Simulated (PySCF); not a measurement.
**Which determinant of AsAt⁺ lies lowest?**

Unrestricted PBE0; PySCF, scalar-relativistic core potentials, basis sets As def2-SVP, At def2-SVP with ECP60. Outer shells of the fragments: As 3d10 4s2 4p3; At+ 5d10 6s2 6p4.

Followed along the bond (rough minima from three points):

```csv
2Ms+1,unpaired,⟨S²⟩ at the start,R at minimum (Å),Te (eV)
2,π ↑,0.95,2.49,0.00
4,π ↑↑↑,3.76,2.80,1.24
2,π ↑↑↓,1.76,2.80,1.62
6,"σ ↑↑, π ↑↑↑",8.75,none in the scan,≤ 4.46
```

Solutions found at the starting distance of 2.700 Å, counted from the lowest of them; the search is not exhaustive and high or unbound solutions are not listed, so other states can lie among these:

| 2Ms+1 | unpaired | term | E (eV) | ⟨S²⟩ | ⟨Lz²⟩ | μ (D) |
| --- | --- | --- | --- | --- | --- | --- |
| 2 | π ↑ | ²Π | 0.00 | 0.95 | 1.00 | -3.35 |
| 4 | π ↑↑↑ | ⁴Π | 1.00 | 3.76 | 1.00 | -1.25 |
| 2 | π ↑↑↓ | mixed | 1.39 | 1.76 | 3.02 | -1.23 |
| 4 | σ ↑, π ↑↑ | ⁴Σ⁻ | 2.12 | 3.75 | 0.00 | -3.06 |
| 2 | σ ↑ | mixed | 2.43 | 1.19 | 0.00 | -3.51 |
| 2 | σ ↓, π ↑↑ | mixed | 2.58 | 1.76 | 0.00 | -3.08 |
| 2 | π ↑ | mixed | 2.66 | 0.75 | 3.01 | -1.19 |
| 4 | σ ↑, π ↑↑ | mixed | 3.16 | 3.76 | 2.01 | -2.47 |
| 4 | σ ↑, π ↑↑ | mixed | 3.44 | 3.75 | 2.01 | -2.94 |
| 2 | σ ↓, π ↑↑ | mixed | 3.59 | 1.76 | 2.01 | -2.50 |

A term symbol is given only where ⟨S²⟩ and ⟨Lz²⟩ are close to those of a pure state; real π, δ and φ orbitals otherwise mix terms. A positive dipole points towards At; it is taken about the centre of mass and depends on that origin.

Compare the gap between the two lowest followed solutions at the starting distance with the gap between their minima.

At PBE0 the second solution (quartet, unpaired electrons π ↑↑↑) lies +1.00 eV from the first (doublet, unpaired electrons π ↑) at 2.700 Å and +1.24 eV at the minima; the two curves relax by different amounts, since their minima lie near 2.80 and 2.49 Å.

These are scalar-relativistic numbers at best; spin–orbit coupling would shift them, the dissociation energy most. Counting both spins, an empty level lies below a filled one in some of these solutions, because spin and occupation are held.

Run time: the PySCF run behind this (2 atoms in its input) took 22 s on one thread of Arm Neoverse V1. The host was shared, so the time is rough.
